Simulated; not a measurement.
The same ligand exchange along the group B, Al, In.

Isolated molecules relaxed with PBE0-D4/def2-TZVP; ΔE leaves out vibrations. CCSD(T)/CBS is the MP2 limit (def2-TZVPP, def2-QZVPP) plus CCSD(T) − MP2 in def2-TZVPP, frozen cores. DFT in def2-TZVPP. Elements past krypton have def2 core potentials. For I, In outer-core shells are correlated without core-valence functions, which leaves a few kJ/mol of doubt a bond.

| reaction | B2PLYP (eV) | HF/CBS(def2) (eV) | PBE0-D4 (eV) | MP2/CBS(def2) (eV) |
| --- | --- | --- | --- | --- |
| `BC(C)F` + HI → `BI` + `CCF` | -0.85 | -0.83 | -0.83 | -0.94 |
| `C[CH](F)[AlH2]` + HI → `[AlH2][I]` + `CCF` | -2.02 | -2.21 | -2.01 | -2.13 |
| `C[CH](F)[InH2]` + HI → `[InH2][I]` + `CCF` | -2.16 | -2.48 | -2.15 | -2.24 |

(1) Give the CCSD(T)/CBS values in the same order. (An estimate is asked.)

Largest T1 diagnostic: 0.013, for `C[CH](F)[InH2]`.

Answers

(1) Computed: -0.87, -2.04, -2.15 eV.

Wall-clock times of runs on species here: PBE0-D4/def2-TZVP vibrational analysis (8 runs), 3.6 s to 3.6 min each. They ran on 2 to 4 threads of Arm Neoverse V1 or Arm Neoverse V2 (where recorded). Some shared hosts; development build.
